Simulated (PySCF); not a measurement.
**Spin states and ions at one geometry of RaF2(NH3)**

PySCF 2.14.0, RKS PBE, Ra CRENBL with ECP78, F def2-SVP, N def2-SVP, H def2-SVP; non-relativistic Hamiltonian with scalar-relativistic core potentials where named; density fitting; no spin-orbit coupling; singlets restricted, open shells unrestricted. The geometry is relaxed for charge 0, singlet, vacuum:

```xyz
7

Ra    0.1325    0.2044    0.2404
F     1.4691   -1.1204   -1.1302
F    -1.6984    0.5998   -1.1878
N    -1.3171   -2.1366   -0.5136
H    -1.9298   -2.9495   -0.3845
H    -1.8294   -1.4210   -1.0679
H    -0.5199   -2.4287   -1.1026
```

Energies count from the relaxed state; an electron taken off or put on is at rest in vacuum. Charges and spins are Mulliken's.

```csv
state,energy (eV),spin squared,charge on Ra1 (e),spin on Ra1 (e),dipole about the centre of mass (D)
"charge 0, singlet, vacuum",0.00,0.00,0.93,0.00,6.00
"charge 0, triplet, vacuum",4.87,2.00,0.41,1.01,3.44
"charge -1, doublet, vacuum",-0.27,0.75,0.01,0.99,4.13
```

**Question.** What does the state charge +1, doublet, vacuum give?

**Answer.** energy (eV) 9.01, spin squared 0.75, charge on Ra1 (e) 1.31, spin on Ra1 (e) 0.01, dipole about the centre of mass (D) 3.81.

With an electron taken off (doublet) the charges change, summed by element, by Ra +0.38 e, F +0.38 e, N +0.09 e, H +0.15 e. The vertical ionisation energy is 9.01 eV, against −ε(HOMO) = 5.64 eV of the relaxed state. The level lies 3.4 eV too high, as is usual for semilocal functionals and global hybrids, which keep a self-interaction error.

With an electron put on (doublet) the charges change, summed by element, by Ra -0.93 e, F -0.04 e, N +0.02 e, H -0.06 e. The vertical electron affinity is 0.27 eV, against −ε(LUMO) = 1.74 eV of the relaxed state. The basis has no diffuse functions, which an added electron needs. The added electron's level lies above zero.

Open shells may have lower solutions than those found. Hard to converge, so the more doubtful: charge 0, triplet, vacuum; charge +1, doublet, vacuum.

Run times: 5 timed runs behind this (inputs of 7 atoms) took 3.5 to 47 s of wall time each (median 42 s), on 2 threads of Arm Neoverse N1. The hosts were shared with other jobs.
